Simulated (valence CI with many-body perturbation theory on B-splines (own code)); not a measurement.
**Rg28+: input, log and results**

Calculated by relativistic CI+MBPT: five valence electrons over a frozen Dirac-Fock core [Xe] 4f14 5d10, a basis of 7 s, 7 p, 7 d, 7 f, 4 g, 2 h functions for each j, with the one-electron correlation potential Σ1 (screened to all orders), the two-electron term Σ2, the three-electron term Σ3, Breit, model QED; selected single and double excitations, second order for the rest (own B-spline code, finite nucleus).

Command, and the settings that its task file holds:

```sh
python run_cv.py task.json out
```

```
atom Rg  Z=111  mass_number=282  rms_radius_fm=6.0522
core [Xe] 4f14 5d10
valence 5f3 6s2
avg = 1
basis = M
breit = 1
cap = 40000
capref = 1200
cscale = 1
de = 0.0
dress = 0
eps = 2e-08
h = 0.27
hh = 1
l2 = 3
lcore = 6
maxit = 60
n2 = 5
natural = 1
nlev = 45
nno = [4, 4, 4, 5, 3, 2]
nroot = 26
nsp = [3, 3, 3, 2, 1, 0]
pt2 = 1
qed = 1
rpa = 1
s1 = 1
s2 = 1
s3 = 1
screen = 1
tol = 2e-05
```

Question: Roughly how long does this run take on one core of Arm Neoverse V1, and how much memory?

Answer: 27 min on 1 thread of Arm Neoverse V1, on a shared host, peak memory 1.4 GiB.

Log. The first blocks belong to the next ion, which gives the ionisation energy. Fields: 2J, parity (1 odd), roots, reference size, generating configurations, candidates as configurations/state functions, variational space P, stored matrix elements, Davidson steps; e2 is the range of second-order energies in hartree. The first line gives the box (bohr), its intervals, the orbitals and the steps of their self-consistent field. Window is the range of levels sought, series limit the energy at which the first omitted orbital would enter, core excitation an estimate of the first excitation out of the core, left out the lowest levels not solved, and shifts from estimates the range by which levels moved from their first estimate, all in cm⁻¹.

```
rmax 6.5 intervals 59 orbitals 61 references ['5f3 6s2', '5f4 6s', '5f5', '5f2 6s2 6p', '5f3 6s 6p'] scf 5 t 1.4
2J=8 par=0 roots 2 ref 62 generators 5 cand 4279/39650 P 451/3978 nnz 4.7e+06 it 5
2J=8 par=0 roots 2 ref 62 generators 13 cand 12938/173005 P 1340/13837 nnz 4.1e+07 it 7
   second order: generators 17 cand 14137/189466 e2 -0.00013 -0.00005
2J=4 par=0 roots 2 ref 55 generators 6 cand 5204/37416 P 528/4000 nnz 4.6e+06 it 6
2J=4 par=0 roots 2 ref 55 generators 13 cand 12160/129528 P 1466/12906 nnz 3.5e+07 it 6
   second order: generators 22 cand 17725/198130 e2 -0.00009 -0.00005
2J=8 par=1 roots 2 ref 14 generators 4 cand 4501/45423 P 501/3993 nnz 3.3e+06 it 6
2J=8 par=1 roots 2 ref 14 generators 16 cand 21921/256908 P 2037/18859 nnz 5.5e+07 it 7
   second order: generators 25 cand 25379/303340 e2 -0.00017 -0.00005
reference levels 1058, estimated 124, window 106467 1/cm; series limit 3108123, core excitation 1566267
2J=7 par=0 roots 5 ref 32 generators 5 cand 9659/239059 P 458/7940 nnz 1.2e+07 it 9
2J=7 par=0 roots 5 ref 32 generators 16 cand 25933/1098133 P 1402/28908 nnz 1.2e+08 it 11
   second order: generators 23 cand 36187/1571730 e2 -0.00133 -0.00055
2J=5 par=1 roots 5 ref 121 generators 11 cand 13092/273579 P 703/7995 nnz 1e+07 it 8
2J=5 par=1 roots 5 ref 121 generators 31 cand 40488/1196588 P 2214/31137 nnz 1.2e+08 it 10
   second order: generators 51 cand 61442/2086735 e2 -0.00160 -0.00028
2J=9 par=0 roots 6 ref 33 generators 6 cand 9632/239421 P 448/7980 nnz 1.2e+07 it 8
2J=9 par=0 roots 6 ref 33 generators 14 cand 24264/1044748 P 1375/28877 nnz 1.2e+08 it 10
   second order: generators 27 cand 41993/2029715 e2 -0.00197 -0.00072
2J=3 par=0 roots 6 ref 24 generators 6 cand 7866/129533 P 576/7982 nnz 1.1e+07 it 11
2J=3 par=0 roots 6 ref 24 generators 22 cand 33481/959869 P 1915/30193 nnz 1.2e+08 it 12
   second order: generators 38 cand 46087/1402399 e2 -0.00152 -0.00042
2J=5 par=0 roots 6 ref 30 generators 5 cand 7909/173016 P 464/7947 nnz 1.1e+07 it 13
2J=5 par=0 roots 6 ref 30 generators 17 cand 28306/1149574 P 1498/29146 nnz 1.2e+08 it 13
   second order: generators 32 cand 42902/1740956 e2 -0.00171 -0.00068
2J=9 par=1 roots 5 ref 128 generators 9 cand 11280/228392 P 519/7975 nnz 1.2e+07 it 8
2J=9 par=1 roots 5 ref 128 generators 27 cand 40507/1626169 P 1731/28382 nnz 1.2e+08 it 9
   second order: generators 41 cand 57692/2336282 e2 -0.00218 -0.00085
2J=11 par=0 roots 4 ref 27 generators 3 cand 6167/159988 P 393/8000 nnz 1.2e+07 it 10
...
2J=11 par=1 roots 4 ref 111 generators 20 cand 37247/1496728 P 1277/26399 nnz 1.2e+08 it 11
   second order: generators 29 cand 49227/1965019 e2 -0.00187 -0.00105
2J=17 par=0 roots 2 ref 9 generators 4 cand 5350/78048 P 740/7998 nnz 1.1e+07 it 4
2J=17 par=0 roots 2 ref 9 generators 12 cand 26552/787031 P 2341/30404 nnz 1.3e+08 it 6
   second order: generators 26 cand 41100/1295551 e2 -0.00066 -0.00035
2J=13 par=1 roots 2 ref 84 generators 6 cand 10356/175339 P 719/7975 nnz 1e+07 it 6
2J=13 par=1 roots 2 ref 84 generators 17 cand 33901/1066130 P 2197/30849 nnz 1.3e+08 it 9
   second order: generators 29 cand 51266/1845048 e2 -0.00113 -0.00076
left out: unestimated 150451, estimated 119582, shifts from estimates -65 to 78
operators 7.9
```

The Davidson iterations converged.

No measured spectrum was set against this ion. As an estimate, large intervals hold to a few tenths of a per cent, small ones and those within an open d or f shell to about a per cent. Core correlation moves these levels by up to 21000 cm⁻¹, and in measured spectra 5 to 20 % of such shifts remained as error; rates that hang on mixing are uncertain with them. Among the levels kept, up to 480 cm⁻¹ of a level comes from second order outside the variational space, and about a tenth of that is noise between levels of different J, which matters for small intervals. The start configuration was taken from a lighter ion of the sequence.

* Valence energy: -152.1153 hartree
* Ionisation energy: 752.53 eV
* Reference configurations for the orbitals: 5f3 6s2, 5f4 6s, 5f5, 5f2 6s2 6p, 5f3 6s 6p
* Radial orbitals: 61
* Box radius: 6.498 bohr
* Largest variational space: 31137
* Lowest levels: (5f5/2^4 6s) J=7/2 0.0, (5f5/2^5) J=5/2 8811, (5f5/2^4 6s) J=9/2 13325, (5f5/2^4 6s) J=3/2 24778, (5f5/2^4 6s) J=5/2 29456, (5f5/2^3 6s^2) J=9/2 32413, (5f5/2^3 5f7/2 6s) J=11/2 [a] 53802, (5f5/2^4 5f7/2) J=7/2 [a] 55226, (5f5/2^3 5f7/2 6s) J=9/2 [a] 56141, (5f5/2^3 6s^2) J=3/2 57171, (5f5/2^4 5f7/2) J=5/2 [a] 60349, (5f5/2^3 5f7/2 6s) J=1/2 62365, (5f5/2^4 5f7/2) J=3/2 [a] 63946, (5f5/2^3 5f7/2 6s) J=7/2 [a] 65195 cm⁻¹

Levels are named by their leading jj configuration (3d3/2^4 stands for four electrons in 3d with j = 3/2), which in mixed levels can hold well under half, so a name can repeat and another be missing. Letters in brackets count levels of one name in rising energy.
